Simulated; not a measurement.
Series: colour centres in nanodiamond models. All species are isolated molecules in the gas phase. Each species was relaxed from one start; no search for lower structures was made at this level. In the def2 sets, heavy atoms carry core potentials.

Quantity: adiabatic spin-state energy, in eV.

Starting species: neutral vacancy in C34H36, multiplicity 3 (neutral, multiplicity 3). Species formed or compared: neutral vacancy in C34H36, multiplicity 5: multiplicity 5 minus multiplicity 3 (neutral, multiplicity 5), with this geometry (Å):

```xyz
70

C     -1.1091    -1.1088     1.1078
C     -1.1080     1.1094    -1.1083
C      1.1085    -1.1083    -1.1089
C      1.1086     1.1077     1.1093
C     -1.8207    -1.8196    -0.0096
C     -1.8198    -0.0069    -1.8205
C     -1.8205     0.0080     1.8198
C     -1.8196     1.8207     0.0088
C     -0.0085    -1.8193    -1.8210
C      0.0074    -1.8210     1.8193
C      0.0092     1.8210    -1.8193
C     -0.0082     1.8193     1.8210
C      1.8196    -1.8207     0.0078
C      1.8205     0.0087    -1.8198
C      1.8198    -0.0097     1.8205
C      1.8207     1.8196    -0.0071
C     -2.6842    -0.8795    -0.8816
C     -2.6841     0.8810     0.8805
C     -0.8812    -2.6835    -0.8821
C     -0.8804    -0.8791    -2.6847
C     -0.8810     0.8796     2.6844
C     -0.8801     2.6840     0.8818
C      0.8797    -2.6848     0.8796
C      0.8798    -0.8822     2.6839
C      0.8815     0.8817    -2.6835
C      0.8816     2.6843    -0.8792
C      2.6837    -0.8818     0.8808
C      2.6846     0.8803    -0.8797
C     -3.5718     0.0010    -0.0007
C     -0.0010    -3.5718    -0.0017
C      0.0007     0.0017    -3.5718
C     -0.0007    -0.0017     3.5718
C      0.0010     3.5718     0.0017
C      3.5718    -0.0010     0.0007
H     -2.5419    -2.5406     0.4706
H     -2.5404     0.4743    -2.5414
H     -2.5417    -0.4728     2.5403
H     -2.5403     2.5420    -0.4717
H      0.4721    -2.5400    -2.5422
H     -0.4736    -2.5422     2.5398
H     -0.4711     2.5424    -2.5400
H      0.4725     2.5397     2.5424
H      2.5405    -2.5416    -0.4730
H      2.5415    -0.4719    -2.5408
H      2.5407     0.4704     2.5418
H      2.5417     2.5401     0.4741
H     -3.3208    -1.5237    -1.5268
H     -3.3205     1.5256     1.5254
H     -1.5260    -3.3195    -1.5272
H     -1.5251    -1.5233    -3.3217
H     -1.5256     1.5242     3.3211
H     -1.5247     3.3204     1.5266
H      1.5241    -3.3218     1.5241
H      1.5242    -1.5274     3.3202
H      1.5265     1.5265    -3.3196
H      1.5266     3.3209    -1.5234
H      3.3199    -1.5270     1.5253
H      3.3214     1.5251    -1.5239
H     -4.2325     0.6336    -0.6327
H     -4.2331    -0.6312     0.6309
H      0.6310    -4.2327    -0.6340
H     -0.6335    -4.2330     0.6300
H      0.6328    -0.6303    -4.2330
H     -0.6311     0.6343    -4.2327
H      0.6314     0.6299     4.2333
H     -0.6332    -0.6340     4.2324
H      0.6332     4.2324     0.6343
H     -0.6308     4.2333    -0.6302
H      4.2329     0.6306     0.6333
H      4.2328    -0.6330    -0.6315
```

### Question
Predict the adiabatic spin-state energy from B3LYP-D3(BJ)/def2-SVP // PBE-D3(BJ)/def2-SVP.

### Answer
0.67 eV.
